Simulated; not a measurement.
The numbers below are computed, except where a source is named.
The seaborgium ion Sg+, configuration [Rn] 5f14 6d3 7s2.

Level of theory: Dirac Kohn-Sham, SOGGA, spin-unpolarised, spherical densities, finite nucleus; open shells fill j = l - 1/2 first; Fermi nuclear charge, rms radius 5.97 fm (estimated from 0.836 A^(1/3) + 0.57 fm) (a radial shooting solver on a logarithmic mesh with Libxc functionals).

Energy parts (eV):
| part | energy |
|---|---|
| total | -1108462.58 |
| kinetic | 1494865.99 |
| electron-nucleus | -2988547.17 |
| Hartree | 402044.78 |
| exchange-correlation | -16826.18 |

Orbitals (lengths in bohr, moments of r in powers of bohr):
| orbital | occ. | eigenvalue (eV) | <r^2> |
|---|---|---|---|
| 1s1/2 | 2 | -165073.6 | 0.0001706 |
| 2s1/2 | 2 | -32669.90 | 0.002447 |
| 2p1/2 | 2 | -31742.11 | 0.001614 |
| 2p3/2 | 4 | -23775.51 | 0.002764 |
| 3s1/2 | 2 | -8613.666 | 0.01602 |
| 3p1/2 | 2 | -8169.205 | 0.01410 |
| 3p3/2 | 4 | -6267.614 | 0.02008 |
| 3d3/2 | 4 | -5569.698 | 0.01479 |
| 3d5/2 | 6 | -5222.912 | 0.01634 |
| 4s1/2 | 2 | -2380.708 | 0.07241 |
| 4p1/2 | 2 | -2167.992 | 0.07075 |
| 4p3/2 | 4 | -1638.434 | 0.09548 |
| 4d3/2 | 4 | -1304.975 | 0.09166 |
| 4d5/2 | 6 | -1214.696 | 0.09893 |
| 4f5/2 | 6 | -775.5319 | 0.08679 |
| 4f7/2 | 8 | -749.6246 | 0.09004 |
| 5s1/2 | 2 | -583.0089 | 0.2873 |
| 5p1/2 | 2 | -491.3090 | 0.3017 |
| 5p3/2 | 4 | -346.7062 | 0.4068 |
| 5d3/2 | 4 | -212.8205 | 0.4751 |
| 5d5/2 | 6 | -191.8139 | 0.5158 |
| 6s1/2 | 2 | -98.1938 | 1.312 |
| 6p1/2 | 2 | -68.4687 | 1.569 |
| 6p3/2 | 4 | -43.3374 | 2.338 |
| 5f5/2 | 6 | -39.5696 | 0.8635 |
| 5f7/2 | 8 | -35.8695 | 0.9153 |
| 7s1/2 | 2 | -13.8751 | 8.838 |
| 6d3/2 | 3 | -12.3573 | 5.111 |
| 6d5/2 | 0 | -10.7939 | 5.918 |

The highest occupied level is 6d3/2 at -12.357 eV. The density falls to 0.001 e/bohr^3 at r = 4.43 bohr. For comparison, the ionisation energy in NIST's Atomic Spectra Database is 17.1 eV (semi-empirical). In exact Kohn-Sham theory the highest level is minus the ionisation energy, but local and semilocal functionals leave it too shallow, through self-interaction and a potential that decays too fast; potentials with the right tail come closer. Summed over all electrons, <r^2> = 71.61 bohr^2, which gives a Langevin (diamagnetic) susceptibility term of -56.7 x 10^-6 cm^3/mol.

Beside tabulated values, note that spin-unpolarised runs miss the spin-polarisation part of the exchange energy of open shells.

The run behind this needed 0.29 s on one thread (processor not recorded).
